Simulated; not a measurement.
Results of a calculation; reference values are marked as such.
Task: The mean radii <r> (bohr) of the occupied orbitals of an atom or ion are listed with their occupations. Level of theory: Dirac Kohn-Sham, PBEsol, spin-unpolarised, spherical densities, finite nucleus; Fermi nuclear charge, rms radius of each element as measured or else 0.836 A^(1/3) + 0.57 fm (a radial shooting solver on a logarithmic mesh with Libxc functionals).

orbital  occ.      <r>
1s1/2       2  0.01144
2s1/2       2  0.04706
2p1/2       2  0.03734
2p3/2       4  0.04919
3s1/2       2   0.1234
3p1/2       2   0.1149
3p3/2       4   0.1360
3d3/2       4   0.1165
3d5/2       6   0.1225
4s1/2       2   0.2651
4p1/2       2   0.2613
4p3/2       4   0.3008
4d3/2       4   0.2933
4d5/2       6   0.3043
4f5/2       6   0.2846
4f7/2       8   0.2898
5s1/2       2   0.5242
5p1/2       2   0.5347
5p3/2       4   0.6038
5d3/2       4   0.6336
5d5/2       6   0.6524
5f5/2       1   0.7105

Name the element and its charge. Open shells, if any, fill j = l - 1/2 first.

Result: Z = 103, lawrencium, charge +24: Lr24+ in [Xe] 4f14 5d10 5f1. The 1s radius gives Z: for a bare nucleus <r> = (2 gamma + 1)/(2Z) with gamma = sqrt(1 - (Z/c)^2), 0.01126 bohr for Z = 103, and screening makes it slightly larger (0.01144 here). The occupations add up to 79, and the charge is Z minus that.

The calculation behind this took 0.16 s of wall time on one thread (processor not recorded).
